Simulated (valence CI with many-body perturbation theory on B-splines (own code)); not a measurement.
# E1 line list for Rf97+

Computed by valence CI with perturbative core correlation (CI+MBPT): five valence electrons over a frozen Dirac-Fock core [He], a basis of 11 s, 11 p, 10 d, 8 f, 5 g, 2 h functions for each j, with the one-electron correlation potential Σ1, the two-electron term Σ2, the three-electron term Σ3, Breit, model QED; selected CI, second order for the rest, scaled by the run's own slope (own B-spline code, finite nucleus).

No measured spectrum was set against this ion. As an estimate, large intervals hold to a few tenths of a per cent, small ones and those within an open d or f shell to about a per cent. Among the levels kept, up to 6800 cm⁻¹ of a level comes from second order outside the variational space, and about a tenth of that is noise between levels of different J, which matters for small intervals.

Lines 101 to 150 of 600 in falling wavelength, among levels below 2327.9 Ry, chosen from the strongest by gf and those to the six lowest levels. Wavelengths and rates use the calculated energies. Electric multipoles are in the length gauge, E1 and E2 with the static RPA response of the core. Weak lines are less certain than strong ones. Lines between different terms over intervals too small for the method are left out, as are lines whose strength nearly cancels.

Levels are named by their leading jj configuration (3d3/2^4 stands for four electrons in 3d with j = 3/2), which in mixed levels can hold well under half, so a name can repeat and another be missing. Letters in brackets count levels of one name in rising energy.

| λ vac (Å) | Upper | Lower | A (s⁻¹) | log gf | Branch % |
| --- | --- | --- | --- | --- | --- |
| 20.23 | (2s^2 2p1/2^2 3d5/2) J=5/2 | (2s^2 2p1/2^2 3p3/2) J=3/2 | 9.63e+11 | -0.45 | 0.0 |
| 20.01 | (2s 2p1/2^2 2p3/2 3d5/2) J=3/2 [a] | (2s 2p1/2^2 2p3/2 3p3/2) J=5/2 [a] | 9.32e+10 | -1.65 | 0.0 |
| 19.99 | (2s^2 2p1/2 2p3/2 3d5/2) J=7/2 [a] | (2s^2 2p1/2 2p3/2 3p3/2) J=5/2 [a] | 1.04e+12 | -0.30 | 1.0 |
| 19.98 | (2s^2 2p1/2 2p3/2 3d5/2) J=9/2 | (2s^2 2p1/2 2p3/2 3p3/2) J=7/2 | 9.92e+11 | -0.23 | 36.1 |
| 19.76 | (2s 2p1/2^2 2p3/2 3d5/2) J=5/2 [a] | (2s 2p1/2^2 2p3/2 3p3/2) J=3/2 [a] | 5.46e+11 | -0.72 | 0.0 |
| 19.72 | (2s^2 2p1/2 2p3/2 3d5/2) J=3/2 [b] | (2s^2 2p1/2 2p3/2 3p3/2) J=5/2 [b] | 3.78e+10 | -2.05 | 0.0 |
| 19.59 | (2s^2 2p1/2 2p3/2 3d5/2) J=3/2 [a] | (2s^2 2p1/2 2p3/2 3p3/2) J=3/2 [a] | 3.25e+10 | -2.13 | 0.0 |
| 19.56 | (2s 2p1/2^2 2p3/2 3d5/2) J=5/2 [b] | (2s 2p1/2^2 2p3/2 3p3/2) J=5/2 [b] | 1.79e+11 | -1.21 | 0.0 |
| 19.53 | (2s^2 2p1/2 2p3/2 3d5/2) J=5/2 [a] | (2s^2 2p1/2 2p3/2 3p3/2) J=3/2 [a] | 6.89e+11 | -0.63 | 0.0 |
| 19.51 | (2s^2 2p1/2 2p3/2 3d5/2) J=1/2 | (2s^2 2p1/2 2p3/2 3p3/2) J=3/2 [b] | 6.96e+10 | -2.10 | 0.0 |
| 19.48 | (2s^2 2p1/2 2p3/2 3d5/2) J=3/2 [a] | (2s^2 2p1/2 2p3/2 3p3/2) J=1/2 [a] | 6.16e+11 | -0.85 | 0.0 |
| 19.48 | (2s 2p1/2^2 2p3/2 3d5/2) J=1/2 | (2s 2p1/2^2 2p3/2 3p3/2) J=1/2 [a] | 7.95e+11 | -1.04 | 0.0 |
| 19.29 | (2s^2 2p1/2 2p3/2 3d5/2) J=5/2 [a] | (2s^2 2p1/2 2p3/2 3p3/2) J=5/2 [a] | 4.52e+10 | -1.82 | 0.0 |
| 19.25 | (2s 2p1/2^2 2p3/2 3p3/2) J=1/2 [b] | (2s^2 2p1/2 2p3/2 3p3/2) J=1/2 [b] | 2.73e+11 | -1.52 | 0.0 |
| 19.14 | (2s 2p1/2^2 2p3/2 3d5/2) J=3/2 [a] | (2s 2p1/2^2 2p3/2 3p3/2) J=3/2 [a] | 6.10e+11 | -0.87 | 0.0 |
| 19.14 | (2s 2p1/2^2 2p3/2 3p3/2) J=5/2 [b] | (2s^2 2p1/2 2p3/2 3p3/2) J=5/2 [b] | 5.83e+10 | -1.72 | 0.0 |
| 19.10 | (2s 2p1/2^2 2p3/2 3d5/2) J=5/2 [a] | (2s 2p1/2^2 2p3/2 3p3/2) J=7/2 | 3.34e+10 | -1.96 | 0.0 |
| 18.98 | (2s 2p1/2^2 2p3/2 3d3/2) J=3/2 [b] | (2s^2 2p1/2 2p3/2 3d3/2) J=3/2 [b] | 4.18e+10 | -2.04 | 0.0 |
| 18.97 | (2s 2p1/2^2 2p3/2 3p3/2) J=5/2 [b] | (2s^2 2p1/2 2p3/2 3p3/2) J=3/2 [b] | 1.19e+11 | -1.41 | 0.0 |
| 18.96 | (2s 2p1/2^2 2p3/2 3d5/2) J=7/2 [a] | (2s 2p1/2^2 2p3/2 3p3/2) J=7/2 | 2.51e+11 | -0.97 | 0.0 |
| 18.91 | (2s 2p1/2^2 2p3/2 3d3/2) J=1/2 [b] | (2s^2 2p1/2 2p3/2 3d3/2) J=1/2 [b] | 6.43e+10 | -2.16 | 0.0 |
| 18.86 | (2s 2p1/2^2 2p3/2 3d5/2) J=7/2 [b] | (2s^2 2p1/2 2p3/2 3d5/2) J=5/2 [b] | 3.07e+10 | -1.88 | 0.0 |
| 18.83 | (2s^2 2p1/2 2p3/2 3d5/2) J=7/2 [b] | (2s^2 2p1/2 2p3/2 3p3/2) J=7/2 | 2.43e+11 | -0.99 | 0.0 |
| 18.80 | (2s 2p1/2^2 2p3/2 3d5/2) J=3/2 [b] | (2s^2 2p1/2 2p3/2 3d5/2) J=3/2 [b] | 3.16e+10 | -2.17 | 0.0 |
| 18.77 | (2s^2 2p1/2 2p3/2 3d5/2) J=5/2 [b] | (2s^2 2p1/2 2p3/2 3p3/2) J=5/2 [a] | 1.04e+11 | -1.48 | 0.0 |
| 18.71 | (2s 2p1/2^2 2p3/2 3d3/2) J=5/2 [b] | (2s^2 2p1/2 2p3/2 3d3/2) J=5/2 [b] | 3.19e+10 | -2.00 | 0.0 |
| 18.65 | (2p1/2 2p3/2^4) J=1/2 | (2s 2p3/2^4) J=1/2 | 1.51e+11 | -1.80 | 0.0 |
| 18.60 | (2s 2p1/2^2 2p3/2^2) J=1/2 | (2s^2 2p1/2 2p3/2^2) J=1/2 | 1.45e+11 | -1.82 | 0.0 |
| 18.60 | (2p1/2^2 2p3/2^3) J=3/2 | (2s 2p1/2 2p3/2^3) J=1/2 | 5.77e+10 | -1.92 | 0.0 |
| 18.58 | (2p1/2^2 2p3/2^3) J=3/2 | (2s 2p1/2 2p3/2^3) J=3/2 [b] | 8.48e+10 | -1.76 | 0.0 |
| 18.53 | (2s 2p1/2^2 2p3/2^2) J=3/2 | (2s^2 2p1/2 2p3/2^2) J=1/2 | 5.72e+06 | -5.93 | 0.0 |
| 18.44 | (2s 2p1/2^2 2p3/2 3d5/2) J=5/2 [b] | (2s^2 2p1/2 2p3/2 3d5/2) J=7/2 [b] | 9.09e+10 | -1.56 | 0.0 |
| 18.37 | (2s 2p1/2^2 2p3/2 3s) J=1/2 | (2s^2 2p1/2 2p3/2 3s) J=3/2 [b] | 9.73e+10 | -2.01 | 0.0 |
| 18.33 | (2s 2p1/2^2 2p3/2 3d5/2) J=1/2 | (2s 2p1/2^2 2p3/2 3p3/2) J=3/2 [a] | 2.56e+11 | -1.59 | 0.0 |
| 18.30 | (2s 2p1/2^2 2p3/2 3p3/2) J=3/2 [b] | (2s^2 2p1/2 2p3/2 3p3/2) J=5/2 [b] | 1.36e+11 | -1.56 | 0.0 |
| 18.26 | (2s^2 2p1/2 2p3/2 3d5/2) J=3/2 [b] | (2s^2 2p1/2 2p3/2 3p3/2) J=3/2 [a] | 5.25e+11 | -0.98 | 0.0 |
| 18.23 | (2s^2 2p1/2 2p3/2 3d5/2) J=1/2 | (2s^2 2p1/2 2p3/2 3p3/2) J=3/2 [a] | 1.12e+11 | -1.95 | 0.0 |
| 18.21 | (2s 2p1/2 2p3/2^3) J=3/2 [b] | (2s^2 2p3/2^3) J=3/2 | 6.45e+10 | -1.89 | 0.0 |
| 18.19 | (2s 2p1/2 2p3/2^3) J=1/2 | (2s^2 2p3/2^3) J=3/2 | 8.52e+10 | -2.07 | 0.0 |
| 18.16 | (2s 2p1/2^2 2p3/2 3d3/2) J=5/2 [b] | (2s^2 2p1/2 2p3/2 3d3/2) J=7/2 | 1.07e+11 | -1.50 | 0.0 |
| 18.16 | (2s^2 2p1/2 2p3/2 3d5/2) J=3/2 [b] | (2s^2 2p1/2 2p3/2 3p3/2) J=1/2 [a] | 8.23e+10 | -1.79 | 0.0 |
| 18.15 | (2s 2p1/2^2 2p3/2 3p3/2) J=3/2 [b] | (2s^2 2p1/2 2p3/2 3p3/2) J=3/2 [b] | 7.65e+10 | -1.82 | 0.0 |
| 18.14 | (2s^2 2p1/2 2p3/2 3d5/2) J=1/2 | (2s^2 2p1/2 2p3/2 3p3/2) J=1/2 [a] | 2.80e+11 | -1.56 | 0.0 |
| 18.03 | (2s 2p1/2^2 2p3/2 3d5/2) J=7/2 [b] | (2s^2 2p1/2 2p3/2 3d5/2) J=9/2 | 1.03e+11 | -1.40 | 0.0 |
| 17.88 | (2s 2p1/2^2 2p3/2 3d3/2) J=3/2 [b] | (2s^2 2p1/2 2p3/2 3d3/2) J=5/2 [a] | 7.29e+10 | -1.85 | 0.0 |
| 17.79 | (2s 2p1/2^2 2p3/2 3p3/2) J=5/2 [b] | (2s^2 2p1/2 2p3/2 3p3/2) J=7/2 | 1.20e+11 | -1.47 | 0.0 |
| 17.79 | (2s 2p1/2^2 2p3/2 3p1/2) J=3/2 [b] | (2s^2 2p1/2 2p3/2 3p1/2) J=5/2 | 1.37e+11 | -1.58 | 0.0 |
| 17.78 | (2s 2p1/2^2 2p3/2 3d5/2) J=7/2 [b] | (2s^2 2p1/2 2p3/2 3d5/2) J=7/2 [a] | 2.94e+10 | -1.95 | 0.0 |
| 17.62 | (2s 2p1/2^2 2p3/2 3d5/2) J=3/2 [b] | (2s^2 2p1/2 2p3/2 3d5/2) J=5/2 [a] | 4.10e+10 | -2.12 | 0.0 |
| 17.59 | (2s 2p1/2^2 2p3/2 3p1/2) J=1/2 | (2s^2 2p1/2 2p3/2 3p1/2) J=3/2 [a] | 7.58e+10 | -2.15 | 0.0 |

The run behind this took 76 s on one thread of Intel Xeon 6975P-C (Granite Rapids). The host was shared with other jobs, which can slow a run.
